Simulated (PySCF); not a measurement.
Isomers of C7H11O (doublet state), one GFN2-xTB conformer each. Single-point energies are computed at B3LYP/pcH-1 (PySCF, gas phase, no added dispersion term), electronic only. GFN2-xTB treats the open shell by occupation alone, and not every SCF solution was tested for stability.

Problem. Rank them by B3LYP/pcH-1 energy, lowest first (kcal/mol).
A. `[CH3:1][O:2][C:3]1=[CH:4][CH2:5][C:6]([CH3:7])[CH2:8]1` (doublet state) with C1–O2–C3–C4 0°
B. `[CH3:1][CH:2][C@:3]12[CH2:4][C@:5]([OH:6])([CH2:7]1)[CH2:8]2` (doublet state) with C1–C2–C3–C4 180°, C4–C5–O6–H 61°
C. `[CH2:1][C@@:2]1([CH2:3][CH:4]=[CH2:5])[CH2:6][CH2:7][O:8]1` (doublet state) with H–C1–C2–C3 141° and -40°, C1–C2–C3–C4 66°, C2–C3–C4–C5 109°
D. `[CH3:1][O:2][C@@H:3]1[CH2:4][C:5]2[CH2:6][CH2:7][C@H:8]12` (doublet state) with C1–O2–C3–C4 179°
E. `[CH2:1]=[CH:2][CH2:3][C:4]([CH3:5])[C:6]([CH3:7])=[O:8]` (doublet state) with C1–C2–C3–C4 -123°, C2–C3–C4–C5 -93°, C3–C4–C6–C7 2°
F. `C[C]1O[C@H](C)C12CC2` [radical]
G. `[CH2:1]=[C:2][CH2:3][C@:4]1([CH3:5])[CH2:6][CH2:7][O:8]1` (doublet state) with C1–C2–C3–C4 121°, C2–C3–C4–C5 62°
H. `[CH2:1][CH2:2][C@@H:3]([CH3:4])/[CH:5]=[CH:6]\[CH:7]=[O:8]` (doublet state) with H–C1–C2–C3 -76° and 99°, C1–C2–C3–C4 -58°, C2–C3–C5–C6 83°, C5–C6–C7–O8 -174°
I. `[CH2:1]=[CH:2][CH2:3][C@H:4]1[CH2:5][CH:6][CH2:7][O:8]1` (doublet state) with C1–C2–C3–C4 -118°, C2–C3–C4–C5 175°, C3–C4–C5–C6 144°, C4–C5–C6–C7 -11°, C5–C6–C7–O8 -5°, C6–C7–O8–C4 22°
J. `[CH3:1][CH2:2][C@:3]12[CH:4][C@:5]([OH:6])([CH2:7]1)[CH2:8]2` (doublet state) with C1–C2–C3–C4 179°, C4–C5–O6–H -40°

Solution. E (0.0), A (13.5), H (20.7), I (22.5), F (35.3), C (42.1), G (45.8), B (50.2), D (56.8), J (60.2).

As drawn, the highest has a four-membered ring, an O–H bond and a quaternary carbon, which the lowest lacks. Neighbours under 5.0 kcal/mol apart ([CH2]C[C@@H](C)/C=C\C=O and C=CC[C@H]1C[CH]CO1; [CH2][C@@]1(CC=C)CCO1 and C=[C]C[C@]1(C)CCO1; C=[C]C[C@]1(C)CCO1 and C[CH][C@]12C[C@](O)(C1)C2; CO[C@@H]1C[C]2CC[C@@H]21 and CC[C@]12[CH][C@](O)(C1)C2) can change places with a better method, another conformer or zero-point energy. GFN2-xTB itself gives, in the same order: 6.3, 0.0, 32.7, 16.0, 11.4, 35.0, 35.9, 30.3, 24.8, 40.4. GFN2-xTB puts COC1=CC[C](C)C1 lowest instead; measured from each level's own lowest isomer, the values differ by up to 32.0 kcal/mol (CO[C@@H]1C[C]2CC[C@@H]21: 24.8 against 56.8).

Time and hardware: 10 timed runs behind this (inputs of 19 atoms) took 70 s to 1.7 min of wall time each (median 90 s), on one thread of various Arm Neoverse and Intel Xeon processors. The hosts were shared, so the times are rough.
